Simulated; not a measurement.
Values are calculated unless marked as measured or tabulated.
Question: Neutral copernicium, [Rn] 5f14 6d10 7s2. Level of theory: non-relativistic Kohn-Sham, exchange-only LDA, spin-polarised, spherical densities, point nucleus (a radial shooting solver on a logarithmic mesh with Libxc functionals). Every spin shell is full or empty, so the densities are truly spherical. Functionals are evaluated on that one density, not self-consistently. Rank these exchange functionals by their error against the exact value of the orbitals, and give that value: LDA, PBE, OPTX, SOGGA, APBE, TPSS, revTPSS, MS2, TASK.

Answer: Exact: -595.045 hartree. From best to worst, with 100 (|E| - |E exact|)/|E exact| (equal figures are ties): APBE +0.16, PBE -0.35, TPSS -0.52, MS2 -0.70, revTPSS -0.89, SOGGA -1.59, TASK -1.61, OPTX +2.25, LDA -3.28.

The run behind this needed 0.4 s of wall time on one thread (processor not recorded).
